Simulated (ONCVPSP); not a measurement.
Before and after: ONCV potential for curium (Cm)

Cm (Z = 96), optimised norm-conserving Vanderbilt (ONCV), made with ONCVPSP 4.0.1 (PBE, non-relativistic). Core [Xe] 4f14, reference 5d10 5f7 6s2 6p6 6d1 (charge +2). Waves: 6s: rc 2.10 bohr, ncon 4, nbas 8, qcut 4.8 1/bohr, 3 projectors, debl 3.3 Ha; 6p: rc 1.90 bohr, ncon 4, nbas 8, qcut 3.8 1/bohr, 2 projectors, debl 2.2 Ha; 5d+6d: rc 1.30 bohr, ncon 5, nbas 9, qcut 11.5 1/bohr, 2 projectors; 5f: rc 1.30 bohr, ncon 5, nbas 9, qcut 12 1/bohr, 3 projectors, debl 1.5 Ha. Local part: polynomial inside 1.30 bohr (lpopt 3, dvloc0 0 Ha). Core correction: Teter function, fcfact 4.5, rcfact 1.7.

Change: local potential polynomial inside 0.85 bohr (lpopt 5, dvloc0 3 Ha).

Cutoffs: the cutoffs (Ha) at which the residual kinetic energy of the hardest occupied pseudo-wave falls to 1 and 0.1 mHa per electron; they do not see the model core or the augmentation charge, which bear on the density cutoff. Errors are all-electron minus pseudo energies relative to the spin-unpolarised reference configuration.

Q: What does the change do?

A: The potential gets neither clearly harder nor softer (63 Ha and 72 Ha → 63 Ha and 72 Ha); a bound ghost appears in p, s, which as a rule spoils a file; the lowest positive-energy flag moves from s at 22.6 eV to s at 183.0 eV; the errors of the 4 common tests hardly move. In the separable form a ghost depends on how the local part lies against the semilocal potential of the channel, so the choice of the local part can create or remove one.

```tsv
quantity	base	changed
cutoff, loose	63 Ha	63 Ha
cutoff, tight	72 Ha	72 Ha
bound ghosts	none	s, p
GHOST(+) flags under 300 eV	s at 22.6 eV, p at 91.7 eV	s at 183.0 eV
error for 5d10 5f7 6s2 6p6 6d1 7s2, meV [ΔE -16.47 eV]	-0.2	-0.4
error for 5d10 5f7 6s2 6p6 6d1 7s1, meV [ΔE -10.66 eV]	+0.1	-0.1
error for 5d10 5f7 6s2 6p6 6d0, meV [ΔE 19.70 eV]	-2.2	-2.2
error for 5d10 5f7 6s2 6p6 6d1 7s1.5, meV [ΔE -14.14 eV]	0.0	-0.3
s: phases at 2.13 bohr within 0.05 rad from the reference energy up to (Ha; the scan ends near 5)	to the end of the scan	to the end of the scan
p: phases at 1.92 bohr within 0.05 rad from the reference energy up to (Ha; the scan ends near 5)	2.7	3.2
d: phases at 1.32 bohr within 0.05 rad from the reference energy up to (Ha; the scan ends near 5)	to the end of the scan	to the end of the scan
f: phases at 1.32 bohr within 0.05 rad from the reference energy up to (Ha; the scan ends near 5)	to the end of the scan	to the end of the scan
rms error of d²Exc/dni dnj with the model core, mHa	1.24	1.24
```

 A true bound ghost makes a file unfit for plane-wave use even where its test errors are small: the radial tests pick states by their node count and pass the ghost by.

Cost: of two timed runs behind this, the shorter needed 8.3 s of wall time and the longer 8.6 s, on one thread (processor not recorded).
